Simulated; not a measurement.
Values are calculated unless marked as measured or tabulated.
Problem. The mean radii <r> (bohr) of the occupied orbitals of an atom or ion are listed with their occupations. Level of theory: scalar-relativistic Kohn-Sham, SCAN, spin-polarised, spherical densities, finite nucleus; meta-GGA in the generalised Kohn-Sham scheme; Fermi nuclear charge, rms radius of each element as measured or else 0.836 A^(1/3) + 0.57 fm (a radial shooting solver on a logarithmic mesh with Libxc functionals).

orbital  occ.      <r>
1s up       1  0.01051
1s down     1  0.01051
2s up       1  0.04406
2s down     1  0.04406
2p up       3  0.04358
2p down     3  0.04358
3s up       1   0.1146
3s down     1   0.1146
3p up       3   0.1231
3p down     3   0.1231
3d up       5   0.1133
3d down     5   0.1133
4s up       1   0.2448
4s down     1   0.2448
4p up       3   0.2717
4p down     3   0.2717
4d up       5   0.2807
4d down     5   0.2807
4f up       7   0.2680
4f down     7   0.2680
5s up       1   0.4883
5s down     1   0.4885
5p up       3   0.5595
5p down     3   0.5597
5d up       5   0.6356
5d down     5   0.6352
6s up       1    1.032
6s down     1    1.027
6p up       3    1.297
6p down     3    1.285
5f up       7   0.8031
5f down     7   0.7962
7s up       1    2.563
6d up       5    1.918
7p up       1    3.525

Name the element and its charge. Open shells, if any, are filled with parallel spins first.

Solution. Z = 108, hassium, charge +1: Hs+ in [Rn] 5f14 6d5 7s1 7p1. The 1s radius gives Z: for a bare nucleus <r> = (2 gamma + 1)/(2Z) with gamma = sqrt(1 - (Z/c)^2), 0.01033 bohr for Z = 108, and screening makes it slightly larger (0.01051 here). The occupations add up to 107, and the charge is Z minus that.

Run time: the calculation behind this took 0.36 s on one thread (processor not recorded).
